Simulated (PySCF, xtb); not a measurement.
Al(F)(Cl)2(OH2) (AlCl2FH2O), SMILES O.[F][Al]([Cl])[Cl] (of its parts, which are bonded in the computed structure), neutral, multiplicity 1.

GFN2-xTB (xtb 6.7.1) at its own geometry gives an orbital gap of 6.99 eV and a dipole moment of 5.60 D.

Coordinates come from a ωB97X-D3(BJ)/def2-SVP optimisation.

**Question.** What does PBE0/def2-TZVP (PySCF) give? (Estimate from the structure and the level; the computed values follow.)

**Answer.** gap 8.03 eV (levels -8.86 and -0.83 eV), dipole 5.07 D.
